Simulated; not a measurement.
The numbers below are computed, except where a source is named.
Coulomb parameter of the 5f shell of the fermium ion Fm2+ in the model configuration [Rn] 5f10.5 7s1.5, as a second difference U = [E(n + 0.25) + E(n - 0.25) - 2 E(n)] / (0.25)^2 with all orbitals relaxed. "Bare": the charge of the atom changes with n. "Screened": the 7s shell takes up the change at fixed total charge, which measures U(5f,5f) + U(7s,7s) - 2 U(5f,7s). Code: a radial shooting solver on a logarithmic mesh with Libxc functionals. Model: scalar-relativistic Kohn-Sham, PBE, spin-unpolarised, spherical densities, point nucleus.

| case | configuration | E - E(n) (eV) |
|---|---|---|
| start | [Rn] 5f10.5 7s1.5 | 0.000 |
| bare +0.25 | [Rn] 5f10.75 7s1.5 | -6.832 |
| bare -0.25 | [Rn] 5f10.25 7s1.5 | 7.793 |
| screened +0.25 | [Rn] 5f10.75 7s1.25 | -2.538 |
| screened -0.25 | [Rn] 5f10.25 7s1.75 | 2.846 |

U(bare) = 15.371 eV, U(screened by 7s) = 4.921 eV, against the Slater integral F0(5f,5f) = 23.641 eV with frozen orbitals.

Cost: 5 timed runs behind this took 0.19 to 0.2 s of wall time each (median 0.2 s), on one thread of Arm Neoverse V2. The hosts were shared with other jobs, which can slow a run.
